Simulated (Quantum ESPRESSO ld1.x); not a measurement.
The numbers below are computed, except where a source is named.
Species: Rn57+. Configuration: [Ar] 3d10 4s1 (the NIST ground configuration). Code: ld1.x of Quantum ESPRESSO 7.5. Model: scalar-relativistic Kohn-Sham, LDA (Slater exchange, Perdew-Wang correlation), spin-polarised, spherical densities, point nucleus; open shells are filled with parallel spins first.

Normalised radial functions P(r) = r R(r), r in bohr:

r,3d up,4s down
0.00118,0.0001,0.3140
0.001691,0.0003,0.3933
0.002405,0.0008,0.4781
0.003419,0.0021,0.5599
0.004862,0.0052,0.6183
0.006913,0.0133,0.6187
0.009909,0.0337,0.5080
0.01409,0.0818,0.2391
0.02003,0.1905,-0.1994
0.02849,0.4183,-0.6993
0.0405,0.8422,-0.9588
0.05759,1.5018,-0.5723
0.08255,2.2792,0.5340
0.1174,2.7102,1.3650
0.1669,2.3456,0.5645
0.2373,1.3108,-1.4431
0.3374,0.3959,-2.1115
0.4837,0.0467,-0.9423
0.6877,0.0016,-0.1322
0.9779,0.0000,-0.0041

3d up: eigenvalue -6060.5 eV, 0 radial nodes, <r> = 0.146 bohr, 90 % of the charge inside 0.224 bohr. 4s down (empty): eigenvalue -3751.8 eV, 3 radial nodes at r = 0.0173, 0.0706, 0.185 bohr, <r> = 0.314 bohr, 90 % of the charge inside 0.443 bohr.

The calculation behind this needed 0.73 s of wall time on one thread (processor not recorded).
